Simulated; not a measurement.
Reactions of `C[SiH](F)[SiH2]F`.

Isolated molecules relaxed with PBE0-D4/def2-TZVP; ΔE leaves out vibrations. CCSD(T)/CBS adds triple-zeta CCSD(T) − MP2 to the extrapolated MP2 energy (def2 sets, frozen cores). This one scheme is used for every species. One conformer a species, not always the lowest.

Task: Order these by ΔE at CCSD(T)/CBS, lowest first. (Best estimate.)
A. `C[SiH](F)[SiH2]F` + `C=C(O)S` → `C=C(S)OC` + `F[SiH2][SiH2]F`
B. `C[SiH](F)[SiH2]F` → `C[SiH](F)F` + `[SiH2]`
C. `C[SiH](F)[SiH2]F` + HCl → `C[SiH](F)[SiH2]Cl` + H–F
D. `C[SiH](F)[SiH2]F` + H₂S → `C[SiH](F)S` + `F[SiH3]`
E. `C[SiH](F)[SiH2]F` + BH₃ → `B[SiH2][SiH](C)F` + H–F
F. `C[SiH](F)[SiH2]F` + `O=CO` → `O=CO[SiH2]F` + `C[SiH2]F`
G. `C[SiH](F)[SiH2]F` + `N[SiH](Cl)Cl` → `C[SiH](F)N[SiH](Cl)Cl` + `F[SiH3]`
H. `C[SiH](F)[SiH2]F` + `N=S=O` → `CN=S=O` + `F[SiH2][SiH2]F`

Result: F (-1.19 eV), G (-1.04 eV), D (-0.91 eV), C (+0.24 eV), H (+0.69 eV), A (+0.96 eV), E (+1.26 eV), B (+1.92 eV).

Largest T1 diagnostic: 0.020, for `N=S=O`.

Wall-clock times of runs on species here: PBE0-D4/def2-TZVP vibrational analysis (18 runs), 0.9 s to 2.6 min each. They ran on 2 to 4 threads of various AMD EPYC, Arm Neoverse and Intel Xeon processors (where recorded). Some shared hosts; development build.
